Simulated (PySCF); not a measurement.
Match the calculated data to a structure.

All candidates are C5H14OSi2.

| technique | computed result |
| --- | --- |
| Dipole | 1.62 D [CAM-B3LYP/def2-SVPD] |
| Polarisability | 118.7 au [CAM-B3LYP/def2-SVPD] |
| 13C NMR | chemical shifts (computed TMS as zero) by class: 171.7 (1 C), 124.3 (1 C), 44.2 (1 C), 17.5 (1 C), 3.4 (1 C) ppm [GIAO KT2/pcSseg-1] |
| 1H NMR | chemical shifts (computed TMS as zero) by class: 6.14 (1 H), 4.97 (1 H), 4.26 (3 H), 2.43 (1 H), 1.95 (1 H), 1.11 (3 H), 1.07 (1 H), 0.33 (3 H) ppm [GIAO KT2/pcSseg-1] |
| UV, first state | lowest singlet excitation: 5.70 eV (218 nm, f = 0.003) [TDDFT CAM-B3LYP/def2-SVPD] |
| UV, strongest line | among the 10 lowest singlet transitions: S2 at 6.23 eV (199 nm, f = 0.350) [TDDFT CAM-B3LYP/def2-SVPD] |
| Rotational structure | rotational constants A, B, C: 1.385, 1.082, 0.780 GHz [PBE0-D3(BJ)/def2-SVP] |

The electronic properties come from PySCF, for the isolated species, density fitting. Levels stand in brackets. One conformer (not necessarily the lowest) at the PBE0-D3(BJ)/def2-SVP geometry, without solvent, vibrations or thermal averaging. Each NMR value is the plain mean over a class of atoms that symmetry, rotation or inversion makes alike.

Question: Which candidate is it?
A. `CC/C(=C\[SiH3])[Si@@H](C)O`
B. `C=CC[Si](C)(C)O[SiH3]`
C. `CC/C(=C/[SiH3])[Si@H](C)O`
D. `CCC[Si]1(O[SiH3])CC1`
E. `CC(C)OC1[SiH2]C[SiH2]1`

Answer: C. It is `CC/C(=C/[SiH3])[Si@H](C)O`. Numbering: `[CH3:1][CH2:2]/[C:3](=[CH:4]/[SiH3:5])[Si@H:6]([CH3:7])[OH:8]`. Its formula, C5H14OSi2, gives 1 degree of unsaturation: 0 rings and 1 π bond in the structure found. 5 carbons fall into 5 classes; from least to most shielded: fully substituted alkene carbon [C3] (171.7 ppm), alkene CH carbon [C4] (124.3 ppm), allylic carbon [C2] (44.2 ppm), methyl carbon [C1] (17.5 ppm), Si-methyl carbon [C7] (3.4 ppm). Hydrogen classes from least to most shielded: 1 H on an alkene CH carbon, C4 (6.14 ppm), 1 H on an oxygen-bound silicon, Si6 (4.97 ppm), 3 H on an SiH3 silicon, Si5 (4.26 ppm), 1 H on an allylic carbon, C2 (2.43 ppm), 1 H on an allylic carbon, C2 (1.95 ppm), 3 H on a methyl carbon, C1 (1.11 ppm, a mean of values up to 0.7 ppm apart in this geometry), 1 H on a silanol oxygen, O8 (1.07 ppm), 3 H on an Si-methyl carbon, C7 (0.33 ppm). The optimised geometry has point group C1 and is an asymmetric top.

The others, at the same levels:
- `CC/C(=C\[SiH3])[Si@@H](C)O` fails: its computed 13C shifts are 173.2 (1 C), 120.7 (1 C), 37.2 (1 C), 16.6 (1 C), 5.4 (1 C) ppm, 1H shifts are 5.68 (1 H), 5.02 (1 H), 4.22 (3 H), 2.54 (1 H), 2.34 (1 H), 0.97 (3 H), 0.76 (1 H), 0.21 (3 H) ppm and rotational constant A is 1.697 GHz (against 1.385 GHz).
- `CC(C)OC1[SiH2]C[SiH2]1` fails: its computed lowest singlet excitation is 6.13 eV (202 nm, f = 0.016) (against 5.70 eV), strongest line among the 10 lowest singlet transitions is S7 at 7.36 eV (168 nm, f = 0.090) (against S2 at 6.23 eV) and rotational constant A is 2.638 GHz (against 1.385 GHz).
- `C=CC[Si](C)(C)O[SiH3]` fails: it has 4 carbon classes against 5; its computed 13C shifts are 132.7 (1 C), 114.1 (1 C), 30.6 (1 C), -0.2 (2 C) ppm, 1H shifts are 5.84 (1 H), 5.24 (1 H), 5.21 (3 H), 5.19 (1 H), 1.66 (2 H), 0.12 (6 H) ppm and lowest singlet excitation is 6.62 eV (187 nm, f = 0.175) (against 5.70 eV).
- `CCC[Si]1(O[SiH3])CC1` fails: it has 4 carbon classes against 5; its computed 13C shifts are 20.2 (1 C), 19.6 (1 C), 16.0 (1 C), -0.5 (2 C) ppm, 1H shifts are 5.09 (3 H), 1.27 (2 H), 1.07 (3 H), 1.03 (2 H), 1.03 (2 H), 0.51 (2 H) ppm and lowest singlet excitation is 5.93 eV (209 nm, f = 0.000) (against 5.70 eV).

Each candidate is one conformer, not necessarily the lowest. Dipoles, sizes and rotational constants follow the conformer. The torsions of the flexible species, by atom-mapped SMILES:
- `[CH3:1][CH2:2]/[C:3](=[CH:4]/[SiH3:5])[Si@H:6]([CH3:7])[OH:8]`: C1–C2–C3–C4 107°, C2–C3–Si6–C7 -117°, H–O8–Si6–C3 57°
- `[CH3:1][CH2:2]/[C:3](=[CH:4]\[SiH3:5])[Si@@H:6]([CH3:7])[OH:8]`: C1–C2–C3–C4 115°, C2–C3–Si6–C7 98°, H–O8–Si6–C3 -53°
- `[CH3:1][CH:2]([CH3:3])[O:4][CH:5]1[SiH2:6][CH2:7][SiH2:8]1`: C1–C2–O4–C5 71°, C2–O4–C5–Si6 59°
- `[CH2:1]=[CH:2][CH2:3][Si:4]([CH3:5])([CH3:6])[O:7][SiH3:8]`: C1–C2–C3–Si4 -105°, C2–C3–Si4–C5 -57°, C3–Si4–O7–Si8 -30°
- `[CH3:1][CH2:2][CH2:3][Si:4]1([O:5][SiH3:6])[CH2:7][CH2:8]1`: C1–C2–C3–Si4 180°, C2–C3–Si4–O5 -179°, C3–Si4–O5–Si6 -175°

Wall time of the runs with 22 atoms in the input: KT2/pcSseg-1 NMR shielding (4 runs), 1.7 to 2.5 min each; PBE0-D3(BJ)/def2-SVP geometry optimisation (3 runs), 6.1 to 10 min each; TDDFT CAM-B3LYP/def2-SVPD (4 runs), 5.9 to 11 min each. They ran on one thread of Arm Neoverse N1 or Intel Xeon at 2.5 GHz. Each time covers all that its run computed. The hosts were shared with other jobs, which can slow a run.
